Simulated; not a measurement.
A made-up structure of C2HOSi, doublet:

```csv
atom,x (Å),y (Å),z (Å)
C1,-0.3077,0.4539,-0.1486
Si2,-1.6286,-0.1218,0.9779
C3,1.5037,-1.2263,0.0329
O4,0.6750,-0.4304,-0.0692
H5,-0.2424,1.3246,-0.7930
```

It is relaxed with PBE-D4/def2-SVP and then PBE0-D4/def2-TZVP. Atoms count as bonded within 1.22 times the sum of their covalent radii (H–H: 0.88 Å). The end point is not checked to be a true minimum.

Task: Does its bonding change? (Judge from chemistry; the calculation decides.)

Result: By the calculation: Yes. Formed: C1–C3; broken: C1–O4.

Where it ends: The first stage lowers the energy by 1.83 eV in 49 steps. It ends as C₂HOSi ([O][C][CH][Si]):
| atom | x (Å) | y (Å) | z (Å) |
| --- | --- | --- | --- |
| C1 | -0.3997 | 0.3998 | -0.0583 |
| Si2 | -1.4345 | -0.5173 | 1.1389 |
| C3 | 0.7242 | -0.2871 | -0.1963 |
| O4 | 1.6856 | -0.9187 | -0.2839 |
| H5 | -0.5756 | 1.3233 | -0.6003 |

Labels in which every atom is bracketed show which atoms are joined, not bond orders.

For scale, one of the runs: PBE0-D4/def2-TZVP relaxation, 136 basis functions, launched by `dft run in.yaml --threads 2 --pin off --events-out ev --progress --plain --max-ram 4352MiB`. Hardware: 2 CPU threads of an AMD EPYC 7R43, shared host. Wall time about 11 min.
